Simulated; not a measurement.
Ideal-gas functions of C3H4OSi (`C=C1[SiH2]C1=O`) at 298.15 K and 1 bar, from a frequency run at PBE0-D4/def2-TZVP.

Molar mass 84.15 g/mol, point group Cs (symmetry number 1), electronic degeneracy 1, moments of inertia 102.31, 116.546, 212.71 u Å². Harmonic wavenumbers (cm⁻¹, unscaled): 32, 217, 259, 311, 376, 562, 634, 667, 733, 758, 841, 924, 1025, 1119, 1441, 1699, 1830, 2213, 2237, 3127, 3214.

Use S(trans) = R[1.5 ln M + 2.5 ln T − 1.1517]; rotational temperatures θ = 24.2544 K / I; S(rot) = R[ln(√π/σ · √(T³/θAθBθC)) + 1.5]; for each mode x = 1.438777 ν̃/T, S = R[x/(eˣ − 1) − ln(1 − e⁻ˣ)] and H = RT x/(eˣ − 1); 1 cm⁻¹ = 0.0119627 kJ/mol; R = 8.31446 J/(mol·K).

Question: By hand: the entropy, in J/(mol·K).

Answer: Translation 164.1. Rotation: θ = 0.2371, 0.2081, 0.114 K, giving 109.8. Vibration, mode by mode: 23.85, 8.30, 6.98, 5.68, 4.42, 2.18, 1.65, 1.45, 1.13, 1.02, 0.74, 0.53, 0.35, 0.24, 0.06, 0.02, 0.01, 0.00, 0.00, 0.00, 0.00, in all 58.6. Electronic 0.0. Sum 332.5 J/(mol·K).

Question: By hand: H − E and G − E in kJ/mol, counted from the electronic energy.

Answer: Zero-point energy ½ × 24219 × 0.0119627 = 144.9; thermal vibration 9.1; translation, rotation and pV give 4 RT = 9.9. H − E = 163.9 kJ/mol, and G − E = 163.9 − 298.15 × 332.5/1000 = 64.8 kJ/mol.

Vibration gives 18 % of the entropy, 23.9 J/(mol·K) of it from the mode under 150 cm⁻¹: soft modes count most, and the harmonic formula is weakest for them.

Wall times of runs on this molecule (9 atoms): PBE0-D4/def2-TZVP relaxation, 1.9 min; PBE0-D4/def2-TZVP vibrational analysis, 2.5 min. They ran on 2 threads of Arm Neoverse V2. The hosts were shared, and the program was a development build.
